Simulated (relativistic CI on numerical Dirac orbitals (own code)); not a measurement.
**Slater and spin-orbit integrals, No⁹⁴⁺**

These numbers are calculated, not measured: Dirac-Coulomb-Breit CI, separate exchange-only KLI orbitals for each configuration, model QED (radiative potential, 1s self-energy scaled to tabulated hydrogen-like ionisation energies), unscaled Slater integrals (own radial code, finite nucleus).

Slater integrals F^k, G^k are unscaled and averaged over j, outside the closed core 1s2; ζ comes from projecting the Hamiltonian with its Breit term on Σ l·s of the shell.

- 2s2 2p4: F^2(2p,2p) = 2.0271e+06, ζ(2p) = 3.5973e+07 cm⁻¹; <r>(2p) = 0.04456, <r^2>(2p) = 0.002477 (bohr units).
- 2s 2p5: G^1(2s,2p) = 2.3071e+06, ζ(2p) = 3.5959e+07 cm⁻¹; <r>(2s) = 0.04691, <r^2>(2s) = 0.002677, <r>(2p) = 0.04459, <r^2>(2p) = 0.00248 (bohr units).
- 2s2 2p3 3s: F^2(2p,2p) = 2.0351e+06, ζ(2p) = 3.627e+07, G^1(2p,3s) = 241040 cm⁻¹; <r>(2p) = 0.04439, <r^2>(2p) = 0.002459, <r>(3s) = 0.1145, <r^2>(3s) = 0.01513 (bohr units).

Averages of the first 10 configurations, taken without configuration mixing, which lowers the lowest level and can move excited configurations by several eV; other configurations of the list can lie among them:

| Configuration | Parity | States | Average energy above the lowest level (eV) |
| --- | --- | --- | --- |
| 2s2 2p4 | even | 15 | 4468.1 |
| 2s 2p5 | odd | 12 | 9647.8 |
| 2p6 | even | 1 | 14925.2 |
| 2s2 2p3 3s | odd | 40 | 22768.5 |
| 2s2 2p3 3p | even | 120 | 24272.7 |
| 2s2 2p3 3d | odd | 200 | 25346.5 |
| 2p5 3s | odd | 12 | 33148.3 |
| 2p5 3p | even | 36 | 34629.3 |
| 2p5 3d | odd | 60 | 35705.3 |
| 2s 2p4 3s | even | 60 | 27909.3 |

The calculation behind this took 0.59 s (wall time) on one thread (processor not recorded).
